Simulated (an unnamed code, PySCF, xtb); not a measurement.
Gas-phase reaction 2 R1 + 2 R2 + 3 R3 → 6 P1 + P2, each structure at its B3LYP-D3(BJ)/def2-SVP stationary point, reached from a drawn start (curvature not checked).
P1, H2 (SMILES [H][H]) (charge 0, multiplicity 1):
```xyz
2

H      0.0000     0.0000     0.3804
H      0.0000     0.0000    -0.3804
```
R1: H2O (SMILES O), charge 0, multiplicity 1.
R2: HF (SMILES F), charge 0, multiplicity 1.
R3: SiH4 (SMILES [SiH4]), charge 0, multiplicity 1.
P2: F2H6O2Si3 (SMILES F[Si](F)(O[SiH3])O[SiH3]), charge 0, multiplicity 1.

P less R. No zero-point or thermal terms. One arrangement of each flexible species, with no search for the lowest.

Run with the unnamed code with Gaussian orbitals; PySCF for M06-2X; xtb for the GFN methods. No computed number here is a measurement.

Question: Give the reaction energy at the level M06-2X/def2-TZVPP.

Answer: -6.75 eV

Question: Estimate the reaction energy that HF/cc-pV(T+d)Z returns for this input.

Answer: -6.07 eV

Question: Give the reaction energy at the level GFN1-xTB.

Answer: -7.40 eV
